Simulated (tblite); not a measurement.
Input of a run (GFN2-xTB geometry optimisation, gas phase (tblite 0.8.0)), started from a force field or distance geometry:
```
{"job": {"kind": "relax", "xc": "GFN2-xTB", "basis": "xTB"}, "charge": 0, "multiplicity": 1}
O     -3.528500     0.091400    -1.184700
C     -2.919100     0.330000    -0.148500
C     -1.737800    -0.546300     0.188100
F     -1.983000    -1.169400     1.400000
F     -1.589200    -1.514300    -0.771500
Si    -0.164400     0.369800     0.366300
C      1.129700     0.124000    -0.961700
Si     2.385200     0.599700     0.379200
Si     1.258000    -0.761600     1.717300
H     -3.235200     1.148100     0.516300
H     -0.266800     1.789400     0.723600
H      1.216800    -0.947600    -1.190600
H      1.091200     0.836300    -1.792200
H      3.756300     0.206100     0.085900
H      2.182100     2.007900     0.791500
H      1.254500    -2.169400     1.395300
H      1.143300    -0.381900     3.125300
```

Output (eV, eV/Å):
```
step      E/eV     max force
  0    -791.28278    2.607
  1    -791.50776    3.127
  2    -791.67369    1.331
  3    -791.82214    1.300
  4    -792.03453    0.631
  5    -792.07629    0.454
  6    -792.15744    0.877
  7    -792.21988    0.946
  8    -792.29842    0.867
  9    -792.35503    0.637
 10    -792.39084    0.348
 11    -792.41526    0.430
 12    -792.43693    0.408
 13    -792.45266    0.324
 14    -792.46745    0.322
 15    -792.48318    0.334
 16    -792.49786    0.342
 17    -792.51035    0.267
 18    -792.52161    0.245
 19    -792.53307    0.318
 20    -792.54632    0.385
 21    -792.56093    0.335
 22    -792.57475    0.396
 23    -792.58724    0.317
 24    -792.59861    0.267
 25    -792.60870    0.230
 26    -792.61836    0.216
 27    -792.62673    0.266
 28    -792.63236    0.359
 29    -792.63999    0.400
 30    -792.64650    0.322
 31    -792.65681    0.218
 32    -792.66299    0.221
 33    -792.67338    0.222
 34    -792.68166    0.217
 35    -792.69012    0.189
 36    -792.69653    0.573
 37    -792.70311    0.371
 38    -792.71038    0.211
 39    -792.71937    0.173
 40    -792.72370    0.164
 41    -792.73151    0.202
 42    -792.73743    0.192
 43    -792.74516    0.226
 44    -792.75260    0.207
 45    -792.75915    0.195
 46    -792.76432    0.188
 47    -792.76972    0.199
 48    -792.77575    0.226
 49    -792.78112    0.203
 50    -792.78525    0.133
 51    -792.78855    0.128
 52    -792.79199    0.154
 53    -792.79877    0.251
 54    -792.80670    0.249
 55    -792.81374    0.196
 56    -792.81877    0.173
 57    -792.82257    0.161
 58    -792.82492    0.253
 59    -792.82862    0.187
 60    -792.83164    0.114
 61    -792.83345    0.092
 62    -792.83542    0.109
 63    -792.83743    0.111
 64    -792.83932    0.121
 65    -792.84127    0.112
 66    -792.84356    0.152
 67    -792.84599    0.128
 68    -792.84772    0.089
 69    -792.84920    0.096
 70    -792.85078    0.111
 71    -792.85297    0.107
 72    -792.85594    0.128
 73    -792.85995    0.158
 74    -792.86503    0.186
 75    -792.87085    0.256
 76    -792.87406    0.313
 77    -792.88337    0.246
 78    -792.88921    0.183
 79    -792.89534    0.252
 80    -792.89989    0.325
 81    -792.90353    0.268
 82    -792.90590    0.173
 83    -792.90798    0.154
 84    -792.91077    0.171
 85    -792.91464    0.169
 86    -792.91850    0.167
 87    -792.92150    0.178
 88    -792.92393    0.131
 89    -792.92632    0.161
 90    -792.92895    0.127
 91    -792.93111    0.122
 92    -792.93325    0.106
 93    -792.93477    0.107
 94    -792.93609    0.095
 95    -792.93766    0.105
 96    -792.93930    0.160
 97    -792.94095    0.165
 98    -792.94246    0.086
 99    -792.94379    0.093
100    -792.94476    0.121
101    -792.94566    0.149
102    -792.94643    0.110
103    -792.94739    0.057
104    -792.94796    0.093
105    -792.94856    0.115
106    -792.94906    0.068
107    -792.94950    0.061
108    -792.94983    0.042
109    -792.95009    0.038
110    -792.95035    0.041
111    -792.95061    0.048
112    -792.95082    0.043
113    -792.95098    0.034
114    -792.95113    0.034
115    -792.95130    0.037
116    -792.95152    0.036
117    -792.95181    0.046
118    -792.95212    0.045
119    -792.95241    0.036
120    -792.95262    0.025
121    -792.95279    0.024
122    -792.95294    0.025
123    -792.95311    0.035
124    -792.95336    0.044
125    -792.95377    0.048
126    -792.95431    0.049
127    -792.95478    0.047
128    -792.95506    0.038
129    -792.95522    0.029
130    -792.95535    0.028
131    -792.95553    0.037
132    -792.95576    0.042
133    -792.95601    0.040
134    -792.95627    0.040
135    -792.95654    0.032
136    -792.95675    0.039
137    -792.95690    0.034
138    -792.95704    0.031
139    -792.95725    0.030
140    -792.95759    0.056
141    -792.95802    0.063
142    -792.95834    0.057
143    -792.95850    0.043
144    -792.95861    0.020
145    -792.95869    0.018
146    -792.95880    0.018
147    -792.95888    0.021
148    -792.95900    0.029
149    -792.95913    0.035
150    -792.95928    0.026
151    -792.95940    0.026
152    -792.95949    0.030
153    -792.95957    0.026
154    -792.95966    0.029
155    -792.95977    0.024
156    -792.95989    0.035
157    -792.96001    0.033
158    -792.96010    0.023
159    -792.96015    0.018
160    -792.96019    0.018
161    -792.96021    0.016
162    -792.96024    0.015
163    -792.96027    0.011
164    -792.96030    0.010
165    -792.96032    0.016
166    -792.96034    0.014
167    -792.96036    0.012
168    -792.96037    0.006
```

Problem. Summarise the run.

Solution. The energy falls by 1.678 eV over 168 L-BFGS steps, the largest force on an atom goes from 2.61 to 0.006 eV/Å, and the atoms move by 1.364 Å rms after alignment. The bond that changes most is C3–Si6 (CF2 carbon to SiH silicon), which lengthens by 0.153 Å. Bonds longer at the end by more than 0.005 Å: 10 of 17; shorter: 6. Among the angles that change most is Si9–Si6–H11, from 112.5° to 139.1°. Among the dihedrals that turn most is H11–Si6–C7–H12, from 178° to -82°. The energy never rose by more than 1e-5 eV on the way. The first step brought 13 % of the lowering.

Problem. What are the final bond lengths?

Solution. O1=C2 1.205 Å, C2–C3 1.469 Å, C3–F4 1.369 Å, C3–F5 1.368 Å, C3–Si6 1.983 Å, Si6–C7 1.921 Å, C7–Si8 1.939 Å, Si8–Si9 2.368 Å, Si6–Si9 2.352 Å, C2–H10 1.107 Å, Si6–H11 1.473 Å, C7–H12 1.089 Å, C7–H13 1.089 Å, Si8–H14 1.463 Å, Si8–H15 1.470 Å, Si9–H16 1.466 Å, Si9–H17 1.472 Å. Numbering counts from 1 in the input's order; the species is `O=CC(F)(F)[Si@H]1[SiH2][SiH2]C1`.

Its GFN2-xTB frequencies are all real (lowest 31 cm⁻¹). The numbers are those of one conformer. 3 starts were optimised and ended at 0.00, 0.00 and 0.83 kcal/mol (GFN2-xTB); the lowest of these is shown.

These are computed values.

Wall time of the runs with 17 atoms in the input: GFN2-xTB harmonic vibrations run, 1.5 s; GFN2-xTB geometry optimisation, 2.9 s. They ran on one thread of Arm Neoverse N1. This isn't a like-for-like benchmark. The hosts were shared, so the times are rough.
